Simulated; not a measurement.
Values are calculated unless marked as measured or tabulated.
All-electron atom: Br III in [Ar] 3d10 4s2 4p(up 2.625, down 0.375) (fractional occupations, a model configuration).

Code: a radial shooting solver on a logarithmic mesh with Libxc functionals. Model: non-relativistic Kohn-Sham, LDA (Slater exchange, Perdew-Wang correlation), spin-polarised, spherical densities, point nucleus.

Energy parts (eV):
total: -69915.221
kinetic: 69855.920
electron-nucleus: -166493.433
Hartree: 29089.365
exchange-correlation: -2367.073

Orbitals (lengths in bohr, moments of r in powers of bohr; r(90%) holds 90 % of the orbital's charge):
| orbital | occ. | eigenvalue (eV) | r(90%) |
|---|---|---|---|
| 1s up | 1 | -13090.91 | 0.0778 |
| 1s down | 1 | -13090.73 | 0.0778 |
| 2s up | 1 | -1703.388 | 0.299 |
| 2s down | 1 | -1703.268 | 0.299 |
| 2p up | 3 | -1539.312 | 0.272 |
| 2p down | 3 | -1539.141 | 0.272 |
| 3s up | 1 | -252.8806 | 0.839 |
| 3s down | 1 | -252.6314 | 0.839 |
| 3p up | 3 | -195.4672 | 0.870 |
| 3p down | 3 | -195.1858 | 0.869 |
| 3d up | 5 | -92.6866 | 0.969 |
| 3d down | 5 | -92.3316 | 0.964 |
| 4s up | 1 | -42.0272 | 2.36 |
| 4s down | 1 | -39.9617 | 2.38 |
| 4p up | 2.625 | -29.2186 | 2.75 |
| 4p down | 0.375 | -27.2114 | 2.80 |

The highest occupied level is 4p down at -27.211 eV. Spin moment in Bohr magnetons: 2.25. The spin density at the nucleus is -0.4227 e/bohr^3 (1s -0.1793, 2s 0.0324, 3s -0.0715, 4s -0.2042), a Fermi contact field of -22.2 T. Summed over all electrons, <r^2> = 25.23 bohr^2, which gives a Langevin (diamagnetic) susceptibility term of -20 x 10^-6 cm^3/mol. Virial ratio -V/T = 2.00085.

The calculation behind this took 0.12 s of wall time on one thread (processor not recorded).
